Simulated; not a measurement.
Reactions of C₃H₈O₂ (`CC(O)CO`).

Calculated with an electronic-structure code (gas phase, PBE0-D4/def2-TZVP geometries, no zero-point term in ΔE). CCSD(T)/CBS is the MP2 limit (def2-TZVPP, def2-QZVPP) plus CCSD(T) − MP2 in def2-TZVPP, frozen cores. This one scheme is used for every species. For Ge outer-core shells are correlated without core-valence functions, which leaves a few kJ/mol of doubt a bond. Scalar relativity is left out up to krypton. Each species was taken in one conformer, which may not be the lowest.

Problem. Order these by ΔE at CCSD(T)/CBS, lowest first. (Best estimate.)
A. `CC(O)CO` + CH₃NH₂ → `CNCO` + ethanol
B. `CC(O)CO` + `C1CC1` → `OCC1CC1` + ethanol
C. `CC(O)CO` + `B[NH][GeH3]` → `B[N](C)[GeH3]` + `OCCO`
D. `CC(O)CO` + `[CH2]1C[SiH2][AlH]1` → `[CH3][Al]1[CH2]C[SiH2]1` + `OCCO`
E. `CC(O)CO` + `[AlH3]` → `C[CH]([AlH2])CO` + H₂O
F. `CC(O)CO` + fluoromethane → `CC(O)CF` + CH₃OH

Solution. E (-0.50 eV), D (-0.29 eV), F (+0.02 eV), B (+0.13 eV), A (+0.29 eV), C (+0.51 eV).

Largest T1 diagnostic: 0.013, for `B[N](C)[GeH3]`.

Wall times of runs on species here: PBE0-D4/def2-TZVP vibrational analysis (13 runs), 0.8 s to 2.5 min each. They ran on 2 to 4 threads of various AMD EPYC and Arm Neoverse processors (where recorded), plus one NVIDIA H100 GPU for one of the runs. Some shared hosts and GPUs; development build.
